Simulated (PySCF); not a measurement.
The aim was a calculation of H2Se, triplet, at the geometry of the source list (a higher spin typed on purpose: for a closed-shell molecule this is an excited state) with WB97X/def2-SVP (PySCF).

PySCF was given this input:
```python
from pyscf import gto, scf, dft

mol = gto.Mole()
mol.atom = '''
    Se   -0.00260000    0.66900000    0.00000000
    H    -1.03130000   -0.33780000    0.00000000
    H     1.03390000   -0.33120000   -0.00000000
'''
mol.basis = 'def2-svp'
mol.spin = 3
mol.verbose = 3
mol.build()

mf = dft.UKS(mol)
mf.xc = 'wb97x'
mf.kernel()
```

What the program printed (banner, timings and long lists left out):

```
Traceback (most recent call last):
  File "input.py", line 12, in <module>
  File "site-packages/pyscf/gto/mole.py", line 2604, in build
  File "site-packages/pyscf/gto/mole.py", line 2392, in nelec
RuntimeError: Electron number 36 and spin 3 are not consistent
Note mol.spin = 2S = Nalpha - Nbeta, not 2S+1
```

**Question.** Find the mistake and give the fix.

**Answer.** spin was given the multiplicity 2S+1, but PySCF reads 2S. The run stops with an error: `RuntimeError: Electron number 36 and spin 3 are not consistent`. Mend: spin=2.
```diff
 mol.basis = 'def2-svp'
-mol.spin = 3
+mol.spin = 2
 mol.build()
```
The mended run converges to -2402.28503 Eh.
